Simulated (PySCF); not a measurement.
PySCF input file for Ga(F)(Cl)2(OH2) (Cl2FGaH2O), SMILES O.[F][Ga]([Cl])[Cl] (of its parts, which are bonded in the computed structure), neutral, multiplicity 1, PBE-D3(BJ)/def2-SVP. Geometry optimised at PBE-D3(BJ)/def2-SVP. The structure was generated by enumeration; whether it is a known compound was not checked.

```python
import numpy as np
from pyscf import gto, scf, dft, df
from pyscf.hessian import thermo

mol = gto.M(
    atom='''
    Ga    0.18611493   -0.03264608   -0.07134751
    F     1.65587963   -1.03653189   -0.20752966
    Cl   -0.17419512    0.83274736    1.88464363
    Cl   -0.57113256    0.88249187   -1.85751105
    O    -0.85180111   -1.82633001    0.26964781
    H    -1.11947106   -1.78496603    1.21349903
    H    -0.06802895   -2.42264525    0.24760471
    ''',
    basis='def2-SVP',
    charge=0,
    spin=0,
    max_memory=1600,
    verbose=3,
)
mf = dft.RKS(mol, xc='pbe').density_fit(auxbasis='def2-universal-jkfit')
mf.disp = 'd3bj'
mf.grids.level = 3
mf.conv_tol = 1e-11
mf.max_cycle = 100
mf.kernel()

# [left out here: the lines that compute and print the analytic Hessian (its translational invariance restored by hand, since the grid's response is missing), thermochemistry and intensities]
```

It prints:

```
converged SCF energy = -3020.19354230284

WARN: DFTD3 does not support analytical Hessian, using finite difference


WARN: Mole.unit (angstrom) is changed to Bohr

Mode                                 0                   1                   2
Irrep
Freq [cm^-1]                       90.4613            106.7907            117.5472
Reduced mass [au]                   5.0176              8.6718             15.0533
Force const [Dyne/A]                0.0242              0.0583              0.1225
Char temp [K]                     130.1536            153.6480            169.1243
Normal mode                   x     y     z       x     y     z       x     y     z
       0  Ga                -0.03  0.00  0.02    0.02  0.03  0.01    0.05 -0.03 -0.00
       1   F                -0.05 -0.05  0.03    0.02  0.04  0.04    0.04 -0.03  0.02
       2  Cl                 0.04  0.06 -0.00    0.03 -0.02  0.04   -0.04  0.05 -0.06
       3  Cl                 0.01  0.00  0.01   -0.03 -0.08 -0.02   -0.06  0.03  0.07
       4   O                 0.08 -0.09 -0.12   -0.08  0.06 -0.12   -0.03  0.01 -0.06
       5   H                 0.02 -0.27 -0.13   -0.14 -0.00 -0.14   -0.13  0.02 -0.09
       6   H                 0.19  0.06 -0.16   -0.14 -0.02 -0.13   -0.09 -0.07  0.01
Mode                                 3                   4                   5
Irrep
Freq [cm^-1]                      160.5401            176.2614            289.9861
Reduced mass [au]                  12.7960             11.8514              1.0884
Force const [Dyne/A]                0.1943              0.2169              0.0539
Char temp [K]                     230.9815            253.6009            417.2255
Normal mode                   x     y     z       x     y     z       x     y     z
       0  Ga                 0.02  0.01  0.04    0.04  0.05 -0.01    0.00  0.00 -0.00
       1   F                -0.02 -0.02 -0.18   -0.06 -0.13  0.03    0.01 -0.00  0.04
       2  Cl                -0.05  0.03  0.01   -0.04 -0.03  0.01   -0.00 -0.00 -0.02
       3  Cl                 0.03 -0.04  0.01   -0.04 -0.01 -0.01   -0.00  0.01  0.00
       4   O                -0.01  0.02 -0.01    0.06  0.03  0.01   -0.04  0.01  0.02
       5   H                 0.05 -0.09  0.01    0.08  0.04  0.02    0.64 -0.17  0.22
       6   H                -0.06 -0.04 -0.15    0.14  0.14  0.02   -0.14 -0.10 -0.63
Mode                                 6                   7                   8
Irrep
Freq [cm^-1]                      336.1882            375.2351            441.0718
Reduced mass [au]                   7.6522             27.7052             23.8724
Force const [Dyne/A]                0.5096              2.2984              2.7363
Char temp [K]                     483.6999            539.8798            634.6041
Normal mode                   x     y     z       x     y     z       x     y     z
       0  Ga                -0.03 -0.04 -0.00   -0.02  0.04  0.01   -0.01  0.01 -0.07
       1   F                 0.01 -0.01  0.00   -0.04  0.03  0.00   -0.01  0.01  0.00
       2  Cl                -0.00  0.00  0.00    0.02 -0.05 -0.11   -0.01  0.03  0.07
       3  Cl                 0.01 -0.01  0.02    0.03 -0.04  0.08    0.03 -0.04  0.08
       4   O                 0.10  0.18 -0.04   -0.00  0.01  0.01   -0.02 -0.03 -0.01
       5   H                 0.11  0.17 -0.03   -0.03  0.00 -0.00    0.09  0.10  0.02
       6   H                 0.09  0.16 -0.08    0.04  0.07  0.04    0.02  0.02  0.01
Mode                                 9                  10                  11
Irrep
Freq [cm^-1]                      594.9654            636.7669            695.4733
Reduced mass [au]                   1.3284              2.6358              1.7242
Force const [Dyne/A]                0.2771              0.6297              0.4913
Char temp [K]                     856.0228            916.1657           1000.6313
Normal mode                   x     y     z       x     y     z       x     y     z
       0  Ga                -0.01  0.00  0.02   -0.03  0.02 -0.01    0.03 -0.03 -0.01
       1   F                 0.05 -0.02 -0.02    0.15 -0.07 -0.01   -0.08  0.08  0.01
       2  Cl                 0.00  0.00 -0.01   -0.00 -0.00  0.00   -0.00  0.00  0.00
       3  Cl                -0.00  0.00 -0.01    0.00 -0.00  0.01   -0.00  0.00 -0.00
       4   O                -0.07 -0.05 -0.05   -0.04  0.02  0.04   -0.05  0.02  0.02
       5   H                 0.39  0.56  0.07   -0.20 -0.43  0.00   -0.06 -0.34  0.03
       6   H                 0.30  0.39  0.16    0.17  0.29 -0.09    0.37  0.55 -0.07
Mode                                12                  13                  14
Irrep
Freq [cm^-1]                     1559.8933           3580.2948           3681.5792
Reduced mass [au]                   1.0779              1.0471              1.0801
Force const [Dyne/A]                1.5453              7.9085              8.6251
Char temp [K]                    2244.3392           5151.2471           5296.9728
Normal mode                   x     y     z       x     y     z       x     y     z
       0  Ga                -0.00 -0.00 -0.00    0.00  0.00 -0.00   -0.00  0.00  0.00
       1   F                -0.00 -0.00 -0.00   -0.00  0.00  0.00    0.00 -0.00 -0.00
       2  Cl                -0.00 -0.00 -0.00   -0.00 -0.00 -0.00    0.00  0.00 -0.00
       3  Cl                 0.00  0.00 -0.00   -0.00 -0.00  0.00    0.00 -0.00 -0.00
       4   O                -0.02  0.04 -0.05   -0.03  0.03 -0.03    0.04 -0.02 -0.05
       5   H                 0.46 -0.46  0.14   -0.17  0.03  0.49   -0.23  0.03  0.78
       6   H                -0.08 -0.12  0.67    0.64 -0.51 -0.05   -0.40  0.32  0.00
temperature 298.1500 [K]
pressure 101325.00 [Pa]
Rotational constants [GHz] 2.37429 1.57328 1.26334
Symmetry number 1
Zero-point energy (ZPE) 0.02926 [Eh]   76818.527 [J/mol]
                           tot       elec      trans        rot        vib
Entropy [J/mol/K]       380.015      0.000    173.346    119.712     86.957
Cv [J/mol/K]            103.150      0.000     12.472     12.472     78.207
Cp [J/mol/K]            111.465      0.000     20.786     12.472     78.207
Internal energy [J/mol]                      3718.434   3718.434  90570.089
Internal energy [Eh]   -3020.15621  -3020.19354
Enthalpy [J/mol]                             6197.391   3718.434  90570.089
Enthalpy [Eh]          -3020.15527
Gibbs free energy [J/mol]                  -45485.695 -31973.623  64643.869
Gibbs free energy [Eh] -3020.19842
mode   freq/cm-1   IR/(km/mol)
   1       90.46         0.133
   2      106.79         3.925
   3      117.55         6.856
   4      160.54        13.462
   5      176.26        62.120
   6      289.99        67.558
   7      336.19        14.008
   8      375.24        19.296
   9      441.07        81.079
  10      594.97       314.870
  11      636.77        29.901
  12      695.47        54.694
  13     1559.89        66.992
  14     3580.29        66.120
  15     3681.58       133.449
max |gradient| / (hartree/bohr): 0.00025099776111666734
APT charges: [ 1.5986 -0.6296 -0.5232 -0.4858 -0.6012  0.3142  0.327 ]
```

The calculation finished and met its thresholds.
